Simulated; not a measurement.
Species: Ba. Configuration: [Xe] 5d2 (not the ground configuration). Calculated with a radial shooting solver on a logarithmic mesh with Libxc functionals: scalar-relativistic Kohn-Sham, exchange-only B88, spin-unpolarised, spherical densities, point nucleus.

Radial electron density D(r) = 4 pi r^2 rho(r):

```
   r/bohr * D(r) (the largest magnitude, 95.3, reaches the edge; | marks zero)
 0.002306 |     *
 0.003176 |        *
 0.004339 |             *
 0.005975 |                    *
 0.008162 |                            *
  0.01115 |                                    *
  0.01536 |                                         *
  0.02098 |                                         *
  0.02889 |                                     *
  0.03947 |                                     *
  0.05436 |                                             *
  0.07426 |                                                      *
   0.1014 |                                                 *
   0.1397 |                                       *
   0.1909 |                                            *
   0.2628 |                                           *
   0.3591 |                       *
   0.4945 |                *
   0.6756 |                  *
   0.9229 |          *
    1.271 |    *
    1.736 |   *
    2.391 | *
    3.267 |*
    4.499 *
    6.146 *
    8.396 *
    11.56 *
     15.8 *
```

D(r) has 4 maxima, at r = 0.0179, 0.0792, 0.224, 0.629 bohr, and minima at 0.0345, 0.148, 0.460 bohr, inside which lie 1.96, 11.17, 28.92 electrons.

Cost: the calculation behind this needed 0.14 s (wall time) on one thread (processor not recorded).
